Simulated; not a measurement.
Cu(amdMe)(CNtBu) (C₉H₁₈CuN₃). The state is a triplet with charge 0. Geometry PBE-D4/def2-SVP, that of the neutral singlet; atoms count from 1.

```tsv
atom	x (Å)	y (Å)	z (Å)
Cu1	0.5609	-0.4265	0.5085
N2	1.8757	-1.9840	0.6777
C3	2.5168	-3.0850	0.0170
C4	2.1001	-1.6684	1.9584
C5	3.0557	-2.4266	2.8518
N6	1.4092	-0.5958	2.3615
C7	1.5043	-0.0572	3.6883
H8	3.6344	-3.0236	0.0126
H9	2.2000	-3.1155	-1.0452
H10	2.2603	-4.0866	0.4492
H11	4.0693	-1.9736	2.8044
H12	3.1520	-3.4848	2.5422
H13	2.7323	-2.3955	3.9102
H14	0.8670	0.8467	3.7688
H15	2.5389	0.2574	3.9775
H16	1.1561	-0.7587	4.4899
C17	-0.5751	0.4694	-0.5456
N18	-1.3330	1.0617	-1.2447
C19	-2.2531	1.7699	-2.0855
C20	-3.3969	2.3134	-1.2052
C21	-1.4909	2.9277	-2.7613
C22	-2.8001	0.7895	-3.1431
H23	-3.0031	3.0015	-0.4320
H24	-4.1240	2.8659	-1.8326
H25	-3.9282	1.4845	-0.6979
H26	-2.1789	3.4943	-3.4191
H27	-0.6545	2.5408	-3.3754
H28	-1.0775	3.6205	-2.0027
H29	-3.3245	-0.0569	-2.6581
H30	-1.9773	0.3823	-3.7625
H31	-3.5159	1.3134	-3.8069
```

Single mean-field runs in def2-TZVP are fitted with def2-universal-jkfit. At PBE0-D4/def2-TZVP a singlet of charge 0 lies 3.23 eV below the triplet at the same geometry.

Estimate the Mulliken populations of the heavy atoms from the PBE0/def2-TZVP orbitals of the program.


```json
{"atom": "Cu1", "charge (e)": "0.09", "spin (α − β)": "0.06", "d electrons": "9.70"}
{"atom": "N2", "charge (e)": "-0.15", "spin (α − β)": "0.59", "d electrons": "–"}
{"atom": "C3", "charge (e)": "-0.36", "spin (α − β)": "-0.05", "d electrons": "–"}
{"atom": "C4", "charge (e)": "0.21", "spin (α − β)": "0.32", "d electrons": "–"}
{"atom": "C5", "charge (e)": "-0.40", "spin (α − β)": "-0.04", "d electrons": "–"}
{"atom": "N6", "charge (e)": "-0.15", "spin (α − β)": "0.59", "d electrons": "–"}
{"atom": "C7", "charge (e)": "-0.36", "spin (α − β)": "-0.05", "d electrons": "–"}
{"atom": "C17", "charge (e)": "-0.23", "spin (α − β)": "0.23", "d electrons": "–"}
{"atom": "N18", "charge (e)": "0.00", "spin (α − β)": "0.08", "d electrons": "–"}
{"atom": "C19", "charge (e)": "0.05", "spin (α − β)": "-0.01", "d electrons": "–"}
{"atom": "C20", "charge (e)": "-0.35", "spin (α − β)": "0.00", "d electrons": "–"}
{"atom": "C21", "charge (e)": "-0.35", "spin (α − β)": "0.01", "d electrons": "–"}
{"atom": "C22", "charge (e)": "-0.35", "spin (α − β)": "0.00", "d electrons": "–"}
```
Mulliken values depend strongly on the basis.

Where does the spin sit?

Summed by element: Cu 0.06, N 1.26, C 0.42, H 0.26, of 2 unpaired in all. Largest on single atoms: N6 0.59, N2 0.59, C4 0.32.

And the Mayer bond orders between heavy atoms (over 0.3)?

Cu1–N2 0.54 (2.05 Å); Cu1–N6 0.54 (2.05 Å); Cu1–C17 0.88 (1.79 Å); N2–C3 1.01 (1.44 Å); N2–C4 1.14 (1.34 Å); C4–C5 1.03 (1.51 Å); C4–N6 1.13 (1.34 Å); N6–C7 1.01 (1.44 Å); C17–N18 2.11 (1.19 Å); N18–C19 0.97 (1.43 Å); C19–C20 0.98 (1.54 Å); C19–C21 0.98 (1.54 Å); C19–C22 0.98 (1.54 Å).
